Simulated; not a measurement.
Reactions of CH$_{10}$GeN$_{2}$Si (`N[SiH2][CH2][GeH2][NH2]`).

Program: an electronic-structure code. Geometries: PBE0-D4/def2-TZVP. ΔE: electronic, gas phase. CBS: MP2 limit from def2 TZ/QZ plus the TZ coupled-cluster correction, frozen cores. This one scheme is used for every species. Functionals use def2-TZVPP. For Ge outer-core shells are correlated without core-valence functions, which leaves a few kJ/mol of doubt a bond. Scalar relativity is left out up to krypton. One conformer a species, not always the lowest.

```tsv
reaction	ωB97X-V (kcal/mol)	PBE0-D4 (kcal/mol)	CCSD/CBS(def2) (kcal/mol)
`N[SiH2][CH2][GeH2][NH2]` + H₂ → `[NH2][GeH3]` + `C[SiH2]N`	-4.0	-3.3	-3.8
`N[SiH2][CH2][GeH2][NH2]` + NH₃ → `N[CH2][GeH2][NH2]` + `N[SiH3]`	25.8	27.3	27.0
`N[SiH2][CH2][GeH2][NH2]` + `N[Si@@H](F)O[Si@@H](N)F` → `[NH2][GeH2][O][SiH](N)F` + `N[SiH2]C[SiH](N)F`	10.8	11.0	13.6
`N[SiH2][CH2][GeH2][NH2]` + `N[SiH3]` → `N[SiH2]C[SiH2]N` + `[NH2][GeH3]`	-2.7	-3.1	-1.8
`N[SiH2][CH2][GeH2][NH2]` + `N[SiH](F)[Si](N)(O)O` → `[NH2][GeH2][Si](N)(O)O` + `N[SiH2]C[SiH](N)F`	-8.4	-8.8	-8.5
`N[SiH2][CH2][GeH2][NH2]` + `N[SiH2]O[SiH](N)Cl` → `[NH2][GeH2][O][SiH](N)Cl` + `N[SiH2]C[SiH2]N`	11.9	12.1	14.0
`N[SiH2][CH2][GeH2][NH2]` + `F[SiH3]` → `[NH2][GeH2][SiH2]F` + `C[SiH2]N`	0.3	-1.2	1.0
`N[SiH2][CH2][GeH2][NH2]` + `F[SiH2]S[SiH3]` → `N[SiH2]S[SiH2]F` + `[NH2][GeH2][CH2][SiH3]`	-0.8	-0.9	-0.9
`N[SiH2][CH2][GeH2][NH2]` + H–F → `N[SiH2]CF` + `[NH2][GeH3]`	25.5	28.3	29.6
`N[SiH2][CH2][GeH2][NH2]` → `[GeH2]` + `NC[SiH2]N`	63.2	63.5	62.5
```

Q: Give the CCSD(T)/CBS values in the same order. (An estimate is asked.)

A: Computed: -2.2, 27.7, 12.9, -1.7, -8.4, 13.6, 1.4, -0.8, 30.8, 64.2 kcal/mol.

Largest T1 diagnostic: 0.012, for `N[SiH](F)[Si](N)(O)O`.

Wall-clock times of runs on species here (2 to 15 atoms): PBE0-D4/def2-TZVPP single point (24 runs), 0.05 to 19 s each on 2 to 4 threads, plus one NVIDIA H100 GPU for 8 of the runs; PBE0-D4/def2-TZVP relaxation (24 runs), 0.15 s to 2 min each on 2 to 4 threads, plus one NVIDIA H100 GPU for 9 of the runs. They ran on various AMD EPYC and Arm Neoverse processors (where recorded). Some hosts and some GPUs were shared with other jobs. The program was a development build.
